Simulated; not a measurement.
Results at the PBE0-D4/def2-TZVP geometry: size of the dipole moment (B3LYP/def2-TZVPP) 6.14 D; HOMO energy (PBE0/def2-TZVPP) -8.31 eV; HOMO energy (B3LYP/def2-TZVPP) -8.11 eV.

(1) Which molecule gave them?
A. `[Cl][Mg-]1[O]C=CC=[O+]1`
B. `F[B-]1(F)OC=CC=[O+]1`
C. `FC(F)(F)C1=CC(C(F)(F)F)=[O+][B-](Cl)(Cl)O1`
D. `[CH3][Al-]1([F])[O]C(C(F)(F)F)=CC(C(F)(F)F)=[O+]1`

Results:

(1) B. The others give `[Cl][Mg-]1[O]C=CC=[O+]1`: 5.61, -7.73, -7.53; `FC(F)(F)C1=CC(C(F)(F)F)=[O+][B-](Cl)(Cl)O1`: 4.42, -8.48, -8.21; `[CH3][Al-]1([F])[O]C(C(F)(F)F)=CC(C(F)(F)F)=[O+]1`: 2.72, -8.56, -8.33.

B3LYP here is the variant with VWN-RPA as its local correlation; programs differ in this.

Wall times of runs on species here: PBE0-D4/def2-TZVP vibrational analysis (2 runs), 4.2 to 4.7 min each. They ran on 4 threads of Arm Neoverse V1 or Arm Neoverse V2. Shared hosts; development build.
